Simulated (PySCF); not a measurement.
AsH3, SMILES [AsH3]. Heavy atoms are numbered as in [AsH3:1]. Hydrogens are named by the atom that carries them.

Coordinates come from a PBE-D3(BJ)/def2-TZVPD optimisation.

Method: PBE/def2-TZVPD in PySCF.

Mulliken values depend strongly on the basis, most of all with diffuse functions as here. ESP charges are fitted to the potential on shells at 1.4 to 2.0 van der Waals radii. Atomic charges (e), one atom of each kind:

| atom | Mulliken | IAO | meta-Löwdin | ESP fit |
|---|---|---|---|---|
| As1 (AsH3) | -0.46 | 0.03 | -0.03 | -0.07 |
| H on As1 | 0.15 | -0.01 | 0.01 | 0.02 |
